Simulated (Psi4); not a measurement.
C6H13, charge +1, singlet, at a GFN2-xTB geometry (a state made from the parent by changing its charge); MP2/def2-SVP run with Psi4 1.11.

Input for Psi4:
```
memory 2 GB

molecule mol {
1 1
  C    -2.949279    0.264206   -0.044076
  C    -1.718966   -0.556580   -0.410393
  C    -0.444625   -0.048357    0.006122
  C     0.728606   -0.837299    0.224933
  C     2.100306   -0.223421   -0.132010
  C     2.294877    1.214187    0.322334
  H    -3.153902    0.169078    1.019640
  H    -2.813848    1.317324   -0.275346
  H    -3.817941   -0.097586   -0.585440
  H    -1.845227   -1.625078   -0.204659
  H    -1.608093   -0.501842   -1.515004
  H    -0.364084    1.023704    0.170653
  H     0.728884   -0.897410    1.332450
  H     0.634509   -1.863284   -0.141436
  H     2.210796   -0.285466   -1.216495
  H     2.871253   -0.853537    0.311028
  H     1.667849    1.907093   -0.232832
  H     2.096551    1.326447    1.385633
  H     3.327742    1.504141    0.150344
}

set basis def2-svp
set reference rhf
set freeze_core true
set mp2_type conv
set scf_type pk
set puream true
set d_convergence 1e-8

energy('mp2')
print_variables()
```

Task: Write the output that Psi4 gives for this input, abridged.

Result: 
```
   => Loading Basis Set <=

    Name: DEF2-SVP
    Role: ORBITAL
    Keyword: BASIS

         ---------------------------------------------------------
                                   SCF
               by Justin Turney, Rob Parrish, Andy Simmonett
                          and Daniel G. A. Smith
                              RHF Reference
         ---------------------------------------------------------

  ==> Geometry <==

    Molecular point group: c1
    Full point group: C1

    Geometry (in Angstrom), charge = 1, multiplicity = 1:

       Center              X                  Y                   Z               Mass
    ------------   -----------------  -----------------  -----------------  -----------------
         C           -2.950042843201     0.277305521937    -0.041761235541    12.000000000000
         C           -1.719729843201    -0.543480478063    -0.408078235541    12.000000000000
         C           -0.445388843201    -0.035257478063     0.008436764459    12.000000000000
         C            0.727842156799    -0.824199478063     0.227247764459    12.000000000000
         C            2.099542156799    -0.210321478063    -0.129695235541    12.000000000000
         C            2.294113156799     1.227286521937     0.324648764459    12.000000000000
         H           -3.154665843201     0.182177521937     1.021954764459     1.007825032230
         H           -2.814611843201     1.330423521937    -0.273031235541     1.007825032230
         H           -3.818704843201    -0.084486478063    -0.583125235541     1.007825032230
         H           -1.845990843201    -1.611978478063    -0.202344235541     1.007825032230
         H           -1.608856843201    -0.488742478063    -1.512689235541     1.007825032230
         H           -0.364847843201     1.036803521937     0.172967764459     1.007825032230
         H            0.728120156799    -0.884310478063     1.334764764459     1.007825032230
         H            0.633745156799    -1.850184478063    -0.139121235541     1.007825032230
         H            2.210032156799    -0.272366478063    -1.214180235541     1.007825032230
         H            2.870489156799    -0.840437478063     0.313342764459     1.007825032230
         H            1.667085156799     1.920192521937    -0.230517235541     1.007825032230
         H            2.095787156799     1.339546521937     1.387947764459     1.007825032230
         H            3.326978156799     1.517240521937     0.152658764459     1.007825032230

  Running in c1 symmetry.

  Rotational constants: A =      0.28649  B =      0.04794  C =      0.04341 [cm^-1]
  Rotational constants: A =   8588.63056  B =   1437.27928  C =   1301.41497 [MHz]
  Nuclear repulsion =  239.636769861210240

  Charge       = 1
  Multiplicity = 1
  Electrons    = 48
  Nalpha       = 24
  Nbeta        = 24

  ==> Algorithm <==

  SCF Algorithm Type is PK.
  DIIS enabled.
  MOM disabled.
  Fractional occupation disabled.
  Guess Type is SAD.
  Energy threshold   = 1.00e-08
  Density threshold  = 1.00e-08
  Integral threshold = 1.00e-12

  ==> Primary Basis <==

  Basis Set: DEF2-SVP
    Blend: DEF2-SVP
    Number of shells: 75
    Number of basis functions: 149
    Number of Cartesian functions: 155
    Spherical Harmonics?: true
    Max angular momentum: 2

  ==> Integral Setup <==

  Using in-core PK algorithm.
   Calculation information:
      Number of atoms:                  19
      Number of AO shells:              75
      Number of primitives:            137
      Number of atomic orbitals:       155
      Number of basis functions:       149

      Integral cutoff                 1.00e-12
      Number of threads:                 1

  Performing in-core PK
  Using 124891800 doubles for integral storage.
  We computed 3287188 shell quartets total.
  Whereas there are 4062675 unique shell quartets.

  ==> DiskJK: Disk-Based J/K Matrices <==

    J tasked:                  Yes
    K tasked:                  Yes
[...]
  @RHF Final Energy:  -234.32477439394091
    Total Energy =                       -234.3247743939409133
  DIE_IF_NOT_CONVERGED          => (empty)
[...]
  PARENT_SYMMETRY               => (empty)
  PCG_BETA_TYPE                 => (empty)
  PCG_CONVERGENCE               => (empty)
  PCG_MAXITER                   => (empty)
  PCM                           => (empty)
  PE                            => (empty)
  PRINT                         => (empty)
  PRINT_NOONS                   => (empty)
  PROPERTIES                    => (empty)
  PROPERTIES_ORIGIN             => (empty)
  PUREAM                        => TRUE            !
  QC_MODULE                     => (empty)
  RAS1                          => (empty)
  RAS2                          => (empty)
  RAS3                          => (empty)
  RAS4                          => (empty)
  RELATIVISTIC                  => (empty)
  RELAXED                       => (empty)
  REMP_A                        => (empty)
  RESTRICTED_DOCC               => (empty)
  RESTRICTED_UOCC               => (empty)
  RMS_MOGRAD_CONVERGENCE        => (empty)
  R_CONVERGENCE                 => (empty)
  SCF_TYPE                      => PK              !
  SCREENING                     => (empty)
  SCS_TYPE                      => (empty)
  SOCC                          => (empty)
  SOS_TYPE                      => (empty)
  SPIN_SCALE_TYPE               => NONE            !
  SS_SCALE                      => (empty)
  SYMMETRIZE                    => (empty)
  TPDM_ABCD_TYPE                => (empty)
  WFN                           => (empty)
  WFN_TYPE                      => OMP2            !
  WRITER_FILE_LABEL             => (empty)
  ZORA_BASIS_TOLERANCE          => (empty)
  ZORA_NR_DEBUG                 => (empty)
  ZORA_PRUNING_SCHEME           => (empty)
  ZORA_RADIAL_POINTS            => (empty)
  ZORA_SPHERICAL_POINTS         => (empty)

 ==============================================================================
 ==============================================================================
 ==============================================================================

                             MP2
                    Program Written by Ugur Bozkaya,
              Additional Contributions by J. P. Misiewicz

 ==============================================================================
 ==============================================================================
 ==============================================================================

	MO spaces per irreps...

	IRREP   FC    OCC   VIR  FV
	==============================
	   A     6    18   125    0
	==============================

	Cost of iabc is    352 MB
	Cost of abcd is   1856 MB
	Switching to the incore algorithm for iabc..
	Switching to the incore algorithm for abcd..

	Computing MP2 energy using SCF MOs (Canonical MP2)...
	==============================================================================
	Nuclear Repulsion Energy (a.u.)    :   239.63676986121024
	SCF Energy (a.u.)                  :  -234.32477439394091
	REF Energy (a.u.)                  :  -234.32477439394091
	Alpha-Alpha Contribution (a.u.)    :    -0.09220905510443
	Alpha-Beta Contribution (a.u.)     :    -0.64488343503941
	Beta-Beta Contribution (a.u.)      :    -0.09220905510443
	Scaled_SS Correlation Energy (a.u.):    -0.06147270340295
	Scaled_OS Correlation Energy (a.u.):    -0.77386012204729
	SCS-MP2 Total Energy (a.u.)        :  -235.16010721939116
	SOS-MP2 Total Energy (a.u.)        :  -235.09863451598821
	SCSN-MP2 Total Energy (a.u.)       :  -234.64935026790852
	SCS-MP2-VDW Total Energy (a.u.)    :  -235.24243424589579
	SOS-PI-MP2 Total Energy (a.u.)     :  -235.22761120299609
	MP2 Correlation Energy (a.u.)      :    -0.82930154524827
	MP2 Total Energy (a.u.)            :  -235.15407593918917
	==============================================================================

  Variable Map:
  ----------------------------------------------------------------------------
[...]
  Array Variable Map:
  ----------------------------------------------------------------------------
[...]
[...]
```
